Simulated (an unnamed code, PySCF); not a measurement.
C$_{6}$H$_{14}$Se, triplet, at the geometry of the source list (a higher spin typed on purpose: for a closed-shell molecule this is an excited state). Base run: PySCF with CASSCF(2,4)/STO-3G.

Input for PySCF:
```python
from pyscf import gto, scf, mcscf
import numpy

mol = gto.Mole()
mol.atom = '''
    C     2.004300    1.063300    0.255700
    C     1.500800   -0.368400    0.278900
    C     2.607500   -1.360000   -0.042000
    Se    0.017700   -0.643800   -1.041300
    C    -1.538400   -0.008900    0.055800
    C    -1.852700    1.447900   -0.230300
    C    -2.734200   -0.904900   -0.225700
    H     2.431100    1.298600   -0.717400
    H     2.774700    1.196500    1.014400
    H     1.201500    1.767800    0.460900
    H     1.057400   -0.598500    1.253700
    H     2.249900   -2.381900    0.065700
    H     3.449300   -1.212300    0.632600
    H     2.953200   -1.222800   -1.066000
    H    -1.210900   -0.135500    1.092900
    H    -1.007600    2.089300    0.005600
    H    -2.100700    1.580600   -1.281100
    H    -2.702200    1.769100    0.369500
    H    -2.484600   -1.948600   -0.044800
    H    -3.052600   -0.799400   -1.261000
    H    -3.563300   -0.628200    0.423800
'''
mol.basis = 'sto-3g'
mol.charge = 0
mol.spin = 2
mol.verbose = 4
mol.build()

mf = scf.ROHF(mol)
mf.kernel()
mc = mcscf.CASSCF(mf, 4, 2)
mc.fix_spin_(ss=2.0)
mc.kernel()
occ = numpy.linalg.eigvalsh(mc.fcisolver.make_rdm1(mc.ci, mc.ncas, mc.nelecas))[::-1]
ss = mc.fcisolver.spin_square(mc.ci, mc.ncas, mc.nelecas)[0]
print('natural occupations', occ.round(4), ' <S^2>', round(ss, 4))
```

Programs used: unnamed code, PySCF; a row that names a program was run with it.

Variants of this job, named by their change:

| change | ΔE vs base (kcal/mol) | natural occupations | <S^2> of the state |
|---|---|---|---|
| base | 0.000 | 1.00 1.00 0.00 0.00 | 2.00 |
| active space = 2 electrons, 3 orbitals | 0.000 | 1.00 1.00 0.00 | 2.00 |
| code = unnamed | -8.25 | - | - |
| orbitals = fixed (CASCI); correction = SC-NEVPT2 | -215.8 | 1.00 1.00 0.00 0.00 | 2.00 |
| state_average = 2 states | 0.568 | - | - |
| conv_tol = 1e-5 | 0.000 | 1.00 1.00 0.00 0.00 | 2.00 |
| active space = 6 electrons, 6 orbitals | [?] | [?] | 2.00 |
| fix_spin_ = off | 0.000 | 1.00 1.00 0.00 0.00 | 2.00 |
| active space = 8 electrons, 9 orbitals | [?] | [?] | 2.00 |
| code = unnamed; correction = SC-NEVPT2, all electrons | -208.4 | - | - |
| solver = newton | 0.000 | 1.00 1.00 0.00 0.00 | 2.00 |

Some entries are withheld; supply them.


- active space = 6 electrons, 6 orbitals, ΔE vs base (kcal/mol): -24.74
- active space = 6 electrons, 6 orbitals, natural occupations: 1.97 1.96 1.00 0.99 0.08 0.00
- active space = 8 electrons, 9 orbitals, ΔE vs base (kcal/mol): -38.31
- active space = 8 electrons, 9 orbitals, natural occupations: 1.98 1.97 1.96 1.00 0.99 0.08 0.02 0.00 0.00

Active orbitals are taken around the Fermi level unless the row says otherwise; CASSCF can end in different local minima, and two programs can end on different orbitals. State-averaged rows give the lowest state.

Open shells are given as the SCF converged; they aren't shown to be the lowest states, and a large step between rows can be another state.

The unnamed code warned in this series: the state or the total is in doubt.
